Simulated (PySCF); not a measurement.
State search for At2

Unrestricted PBE0; basis At cc-pVTZ-PP with ECP60; scalar-relativistic core potentials; PySCF 2.14. Outer shells of the fragments: At 5d10 6s2 6p5; At 5d10 6s2 6p5.

Followed along the bond (rough minima from three points):

| 2Ms+1 | unpaired | ⟨S²⟩ at the start | R at minimum (Å) | Te (eV) |
| --- | --- | --- | --- | --- |
| 1 | none | 0.00 | 2.85 | 0.00 |
| 3 | σ ↑, π ↑ | 2.01 | none in the scan | ≤ 1.13 |
| 1 | σ ↑, π ↓ | 1.01 | none in the scan | ≤ 1.32 |

Solutions found at the starting distance of 2.850 Å, counted from the lowest of them; the search is not exhaustive and high or unbound solutions are not listed, so other states can lie among these:

| 2Ms+1 | unpaired | term | E (eV) | ⟨S²⟩ | ⟨Lz²⟩ |
| --- | --- | --- | --- | --- | --- |
| 1 | none | ¹Σ⁺ | 0.00 | 0.00 | 0.00 |
| 3 | σ ↑, π ↑ | ³Π | 1.42 | 2.01 | 1.01 |
| 1 | σ ↑, π ↓ | mixed | 1.61 | 1.01 | 1.01 |
| 3 | π ↑↑ | ³Σ⁻ | 3.59 | 2.01 | 0.00 |
| 1 | π ↑↓ | mixed | 3.78 | 1.01 | 2.01 |
| 3 | σ ↑↑ | ³Σ⁺ | 3.88 | 2.01 | 0.00 |

A term symbol is given only where ⟨S²⟩ and ⟨Lz²⟩ are close to those of a pure state; real π, δ and φ orbitals otherwise mix terms, and g/u labels are left off.

These are scalar-relativistic numbers at best; spin–orbit coupling would shift them, the dissociation energy most. Counting both spins, an empty level lies below a filled one in some of these solutions, because spin and occupation are held.

Run time: the PySCF run behind this (2 atoms in its input) took 7.3 s (wall time) on 4 threads of Arm Neoverse V2. The host was shared, so the time is rough.
